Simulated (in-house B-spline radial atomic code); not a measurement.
RPA and G0W0 for Cn⁺, [Rn] 5f14 6d10 7s1, highest spin, as one setting changes: the highest l of the empty states. Start: Hartree-Fock. A dash marks a level of low quasi-particle weight. Computed with a B-spline radial code for spherical atoms: all electrons, scalar-relativistic (spin-free one-electron X2C), finite nucleus, each spin shell either full or empty, empty states to the listed l with an (l + 1/2)⁻⁴ tail; G0W0 by contour deformation at full frequency.

The configuration is carried over from the isoelectronic series.

Without the two-electron picture change, the correlation of inner shells comes somewhat too large for so heavy an element.

RPA overbinds a lone outer s electron by self-correlation, and G0W0 tends to as well.

| highest l of the empty states | RPA summed (Eh) | RPA extrapolated (Eh) | G0W0 level (eV) |
| --- | --- | --- | --- |
| 5 | -8.5271 | -10.369 | 7s up -22.414 |
| 6 | ? | ? | ? |
| 7 | -9.6009 | -10.381 | 7s up -22.409 |
| 8 | -9.8236 | -10.352 | 7s up -22.401 |
| 9 | -9.9568 | -10.317 | 7s up -22.397 |
| 10 | ? | ? | ? |
| 11 | -10.093 | -10.272 | 7s up -22.393 |

Task: What belongs in the row for 6?

Result: RPA summed (Eh): -9.2192; RPA extrapolated (Eh): -10.408; G0W0 level (eV): 7s up -22.409.

Task: What belongs in the row for 10?

Result: RPA summed (Eh): -10.04; RPA extrapolated (Eh): -10.291; G0W0 level (eV): 7s up -22.395.

Run times: 7 timed runs behind this took 14 to 27 s of wall time each (median 21 s), on one thread (processor not recorded).
